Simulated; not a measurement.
Pulling on the Cd1–H2 bond in CdH2 (SMILES [CdH2]) (multiplicity 1 held, fragments rigid). Energies count from the point at 1.681 Å.
Geometry at that point (charge 0, multiplicity 1):
```tsv
atom	x (Å)	y (Å)	z (Å)
Cd	0.0000	0.0000	0.0000
H	0.0000	0.0000	1.6812
H	0.0000	0.0000	-1.6812
```

Restricted levels (R-, RO-) in cc, def2 and unpolarised 6-31G sets keep to the state of the molecule at rest. Unrestricted levels (U-) break spin symmetry where that is lower. Curves can end on different states.

Frozen-core correlation.

Codes used: the program.  In def2 rows elements past Kr take small-core potentials, without spin–orbit coupling.

Problem. One of these levels gives 306.0 kJ/mol for the energy at R = 5.380 Å. Which?
A) R-PBE/def2-TZVPP
B) R-MP2/def2-TZVPP
C) U-CCSD/def2-TZVPP
D) R-CCSD(T)/def2-TZVPP

Solution. C, U-CCSD/def2-TZVPP. The others give 401.8 (R-PBE/def2-TZVPP), 468.7 (R-MP2/def2-TZVPP), 232.4 (R-CCSD(T)/def2-TZVPP). The low R-CCSD(T) value is a failure of the method, not the bond's true energy: this far out a closed-shell reference no longer describes the broken bond, and the perturbative triples overshoot.

Doubts at one or more of the structures used: a restricted determinant that unrestricted orbitals would lower (R-PBE/def2-TZVPP, R-MP2/def2-TZVPP, R-CCSD(T)/def2-TZVPP); a spin-contaminated determinant (U-CCSD/def2-TZVPP); other coupled-cluster roots lie near (R-CCSD(T)/def2-TZVPP); T1 above 0.05 (R-CCSD(T)/def2-TZVPP).
